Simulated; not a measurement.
Removal energies from the moscovium ion Mc4+, [Rn] 5f14 6d10 7s1, by Delta-SCF beside the eigenvalue of the level emptied. Calculated with a radial shooting solver on a logarithmic mesh with Libxc functionals: scalar-relativistic Kohn-Sham, PBEsol, spin-polarised, spherical densities, finite nucleus; Fermi nuclear charge, rms radius of each element as measured or else 0.836 A^(1/3) + 0.57 fm. Open shells are filled with parallel spins first.

| removed from | final configuration | Delta-SCF (eV) | -eigenvalue (eV) |
|---|---|---|---|
| 7s | [Rn] 5f14 6d10 | 60.237 | 54.762 |
| 6d | [Rn] 5f14 6d9 7s1 | 66.547 | 59.513 |
| 6p | [Hg] 5f14 6p5 6d10 7s1 | 132.95 | 124.65 |
| 5f | [Rn] 5f13 6d10 7s1 | 162.69 | 150.92 |

Cost: 5 timed runs behind this took 0.29 to 0.35 s of wall time each (median 0.31 s), on one thread (processor not recorded).
